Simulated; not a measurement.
One change: `C[N](C)[In]([SH])[Cl]` becomes `C[N](C)[In]([OH])[Cl]`.

PBE0-D4/def2-TZVP geometries, multiplicity 1. Each molecule was computed in one conformer, which needn't be the lowest.

Elements past krypton have def2 core potentials.

```
                                          property  `C[N](C)[In]([SH])[Cl]`
             HOMO energy (ωB97M-V/def2-TZVPP) / eV                    -8.69
                 LUMO energy (PBE/def2-TZVPP) / eV                    -2.48
                HOMO energy (PBE0/def2-TZVPP) / eV                    -6.42
size of the dipole moment (ωB97M-V/def2-TZVPP) / D                     1.78
               HOMO energy (B3LYP/def2-TZVPP) / eV                    -6.23
    size of the dipole moment (PBE/def2-TZVPP) / D                     1.91
```

(1) Give the same properties after the change, and the shifts. (Best estimate.)

## Answers

(1) The program gave:
```tsv
property	`C[N](C)[In]([OH])[Cl]`	shift
HOMO energy (ωB97M-V/def2-TZVPP) / eV	-8.74	-0.05
LUMO energy (PBE/def2-TZVPP) / eV	-2.57	-0.09
HOMO energy (PBE0/def2-TZVPP) / eV	-6.45	-0.03
size of the dipole moment (ωB97M-V/def2-TZVPP) / D	1.38	-0.40
HOMO energy (B3LYP/def2-TZVPP) / eV	-6.27	-0.04
size of the dipole moment (PBE/def2-TZVPP) / D	1.56	-0.35
```

Dipoles are sizes alone; their direction can turn.

B3LYP here is the variant with VWN-RPA as its local correlation; programs differ in this.

Positive LUMOs are unbound, so they and the gaps depend on the basis.

Wall-clock times of runs on species here (13 atoms): PBE0-D4/def2-TZVPP single point (2 runs), 1.7 to 6 s each; wB97M-V/def2-TZVPP single point (2 runs), 3.5 to 7 s each; PBE0-D4/def2-TZVP relaxation (2 runs), 33 to 51 s each. They ran on one NVIDIA H100 GPU, with 2 threads of AMD EPYC 7R13. The hosts and some GPUs were shared, and the program was a development build.
